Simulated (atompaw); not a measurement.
# Po (Z = 84) PAW (atompaw): all-electron and pseudo phase curves

polonium (Po), PAW, made with atompaw 4.2.0.5 (PBE, scalar-relativistic). Core [Xe] 4f14, reference 5d10 6s2 6p4. Waves: 6s (bound): rc 2.50 bohr; 6s channel at 1.85 Ry: rc 1.65 bohr; 6p (bound): rc 2.50 bohr; 6p channel at 1.5 Ry: rc 2.50 bohr; 5d (bound): rc 1.15 bohr; 5d channel at -2.05 Ry: rc 1.15 bohr. Local part: bessel scheme, radius 2.00 bohr. Core correction: smooth core density matched at 1.75 bohr. Augmentation charge: gaussian compensation charge, radius 2.25 bohr; PAW radius 2.50 bohr; waves and projectors: custom rrkj gramschmidtortho.

The phase is arctan(r·u′/u) with u = r·R(r), unwrapped; energies in Ry, scanned from -4 to 5 Ry. A pole is an energy at which the radial function vanishes at the test radius. The pseudo phase is shifted by a multiple of π to meet the all-electron one at the reference energy, and phase errors are pseudo minus all-electron; the curves can meet again beyond the range given. Levels narrower than the energy grid can be missing from the lists of poles.

For each channel, where are the poles, and over which energies does the pseudopotential scatter like the atom?

```json
{"channel": "s", "radius (bohr)": "2.51", "reference energy (Ry)": "-1.24", "poles, all-electron": "-0.06", "poles, pseudo": "-0.06", "unbroken range about the reference energy with phases within 0.05 rad": "below 3.4", "phase error 1 Ry above the reference energy (rad)": "-0.000"}
{"channel": "p", "radius (bohr)": "2.51", "reference energy (Ry)": "-0.41", "poles, all-electron": "1.84", "poles, pseudo": "1.84", "unbroken range about the reference energy with phases within 0.05 rad": "below 4.7", "phase error 1 Ry above the reference energy (rad)": "-0.000"}
{"channel": "d", "radius (bohr)": "2.51", "reference energy (Ry)": "-2.44", "poles, all-electron": "-2.34, 4.80", "poles, pseudo": "-2.34, 4.86", "unbroken range about the reference energy with phases within 0.05 rad": "the whole range", "phase error 1 Ry above the reference energy (rad)": "+0.000"}
```

Phases in the d channel:

```tsv
E (Ry)	all-electron	pseudo
-4.00	1.353	1.353
-3.76	1.341	1.341
-3.52	1.327	1.327
-3.28	1.306	1.306
-3.04	1.272	1.272
-2.80	1.189	1.189
-2.56	0.425	0.424
-2.32	-1.594	-1.594
-2.08	-1.718	-1.718
-1.84	-1.765	-1.765
-1.60	-1.796	-1.796
-1.36	-1.821	-1.821
-1.12	-1.846	-1.846
-0.88	-1.873	-1.873
-0.64	-1.903	-1.903
-0.40	-1.938	-1.938
-0.16	-1.982	-1.982
0.08	-2.038	-2.038
0.32	-2.113	-2.113
0.56	-2.219	-2.219
0.80	-2.377	-2.375
1.04	-2.621	-2.618
1.28	-2.989	-2.983
1.52	-3.438	-3.430
1.76	-3.825	-3.818
2.00	-4.087	-4.082
2.24	-4.256	-4.252
2.48	-4.369	-4.365
2.72	-4.448	-4.445
2.96	-4.507	-4.503
3.20	-4.552	-4.549
3.44	-4.588	-4.585
3.68	-4.617	-4.614
3.92	-4.643	-4.639
4.16	-4.664	-4.661
4.40	-4.684	-4.680
4.64	-4.701	-4.698
4.88	-4.717	-4.713
```

Run time: the atompaw run behind this took 7 s on one thread (processor not recorded).
